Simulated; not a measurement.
Results of a calculation; reference values are marked as such.
All-electron atom: Ga28+ in [He] 3s1 (not the ground configuration). Level of theory: Dirac Kohn-Sham, Wu-Cohen GGA, spin-unpolarised, spherical densities, finite nucleus; Fermi nuclear charge, rms radius 3.9973 fm (a radial shooting solver on a logarithmic mesh with Libxc functionals).

Unscreened Slater integrals over Kohn-Sham orbitals (eV). Large and small components are both included.

\begin{tabular}{lr}
integral & value \\ \hline
F0(3s1/2,3s1/2) & 54.124 \\
F0(3s1/2,1s1/2) & 81.487 \\
G0(3s1/2,1s1/2) & 4.7323 \\
F0(1s1/2,1s1/2) & 530.56 \\
\end{tabular}

The calculation behind this took 0.02 s on one thread (processor not recorded).
